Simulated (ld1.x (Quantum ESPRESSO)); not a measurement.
**mendelevium: TM pseudisation with PBE, scalar-relativistic reference atom.**

ld1.x (Quantum ESPRESSO) 7.5 input, shortened:

```
&input
   title='Md', zed=101., rel=1, dft='PBE', iswitch=3,
   config='[Rn] 5f13 6d0 7s0 7p0'
 /
 &inputp
   pseudotype=2, tm=.true., lloc=2,
   nlcc=.true., new_core_ps=.true.
 /
4
6S  1  0   2.00   0.00  1.40  1.40  0.0
6P  2  1   6.00   0.00  2.15  2.15  0.0
5F  4  3  13.00   0.00  1.00  1.00  0.0
6D  3  2   0.00   0.00  3.50  3.50  0.0
 &test
   configts(1)='5f13 6s2 6p6 6d0 7s0 7p0'
 /
```

Calculated quality:

```json
{
 "Cutoffs needed": "230 Ry and over 300 Ry (the cutoffs (Ry, on a coarse ladder) from which the occupation-weighted sum of valence levels, in a spherical-Bessel basis at the reference potential, stays within 10 and 1 mRy of its value at 400 Ry)",
 "Ghost test": "no extra level below or beside the all-electron valence levels (s, p, f, d tested) (spherical-Bessel basis up to 400 Ry, 20 bohr box)",
 "Largest excitation error": "+1813 meV (all-electron minus pseudo) for 5f13 6s2 6p5 6d0 7s2 7p0, out of 7 test configurations"
}
```

Generation and tests took about 2.7 s on one core of a shared server CPU.
